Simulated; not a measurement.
Geometry optimisation, RHF/def2-SVP.

The input (input.yaml):

```yaml
crystal:
  periodic: [false, false, false]
  atoms:
    - { symbol: B, position_ang: [-0.08083, 1.00087, -0.89468] }
    - { symbol: "N", position_ang: [0.48635, -0.25035, -0.41805] }
    - { symbol: C, position_ang: [0.16706, -0.90381, 0.67496] }
    - { symbol: O, position_ang: [-0.69745, -0.56631, 1.52683] }
    - { symbol: H, position_ang: [0.33422, 1.43021, -1.89057] }
    - { symbol: H, position_ang: [-0.91716, 1.53718, -0.28469] }
    - { symbol: H, position_ang: [1.21356, -0.67758, -0.98647] }
    - { symbol: H, position_ang: [0.68055, -1.84046, 0.91185] }
    - { symbol: H, position_ang: [-1.18629, 0.27024, 1.36083] }
total_charge: 1
basis:
  gaussian: { orbitals: def2-SVP }
hamiltonian:
  xc: hf
relax:
  f_tol: 0.015
  max_steps: 40
```

Command:

```bash
$ dft run input.yaml --threads 1 --pin off --max-ram 2048MiB --backend cpu --events-out ev --progress --plain --runs-dir out
```

Task: Where does it end, and by what steps?

Result: The run converged. Limits of this set-up: the dipole of an ion depends on the origin. After 4 steps the energy has fallen by 0.053 eV; H6 moved furthest, 0.04 Å.

```
step  energy less start (eV)  largest force component (eV/Å)  accepted
   0                  0.0000                           1.113       yes
   1                 -0.0484                           0.296       yes
   2                 -0.0518                           0.129       yes
   3                 -0.0522                           0.071       yes
   4                 -0.0526                           0.013       yes
```

```xyz
9
Properties=species:S:1:pos:R:3
B -0.083 1.014 -0.903
N 0.486 -0.255 -0.412
C 0.169 -0.905 0.676
O -0.697 -0.559 1.517
H 0.344 1.443 -1.919
H -0.935 1.534 -0.255
H 1.207 -0.694 -0.961
H 0.677 -1.835 0.911
H -1.167 0.257 1.346
```

Time of the run: 11 s on 1 CPU thread of a shared host.
